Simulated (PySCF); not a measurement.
Geometry:
```tsv
atom	x (Å)	y (Å)	z (Å)
N1	3.561	0.113	0.299
C2	2.451	0.189	0.026
C3	1.075	0.267	-0.287
F4	0.762	0.939	-1.417
C5	0.062	-0.254	0.418
F6	0.352	-0.925	1.542
Si7	-1.777	-0.105	-0.074
H8	-2.075	1.324	-0.119
H9	-1.903	-0.731	-1.387
H10	-2.499	-0.813	0.977
```

One conformer, relativity neglected, one averaged value for each set of equivalent atoms, no solvent. GFN2-xTB structure; σ from GIAO-PBE0/pcSseg-1; PySCF 2.14.0 with density-fitted response routines.

Scale: TMS for ¹³C, ¹H, ²⁹Si; ¹⁵N against NH3; ¹⁹F against CFCl3 (reference shieldings calculated alike).

| atoms | nucleus | count | δ (ppm) |
| --- | --- | --- | --- |
| Si7 | ²⁹Si | 1 | -79.6 |
| C2 | ¹³C | 1 | 113.2 |
| C5 | ¹³C | 1 | 182.5 |
| C3 | ¹³C | 1 | ? |
| F6 | ¹⁹F | 1 | -132.3 |
| N1 | ¹⁵N | 1 | ? |
| F4 | ¹⁹F | 1 | -170.3 |
| H8/H9/H10 | ¹H | 3 | 4.43 |

Complete the table.

Results:


- C3: 146.6 ppm, fully substituted alkene carbon; an sp2 carbon of a C=C bond
- N1: 349.3 ppm, nitrile nitrogen

Shifts are as computed. Against solution values, carbons near 30 ppm lie about +3 ppm off and those near 130 ppm about +5 ppm. Of 1211 compounds with measured shifts, 218 miss one by over three times the rms of a fit or turn the order of signals round; such compounds aren't used in these exercises. Unscaled 19F shifts against computed CFCl3 carry errors that often reach 10 to 50 ppm. Experimental scales use liquid or dissolved standards, which lie at an offset from isolated NH3 (liquid NH3: subtract about 20 ppm). Unscaled 15N shifts of sp2 nitrogen come out 20 to 40 ppm too high even then.

Run time: the PBE0/pcSseg-1 NMR shielding run behind this (10 atoms in its input) needed 19 s of wall time on one thread of Intel Xeon Platinum 8259CL, with a peak memory of 0.69 GiB. The host was shared, so the time is rough.
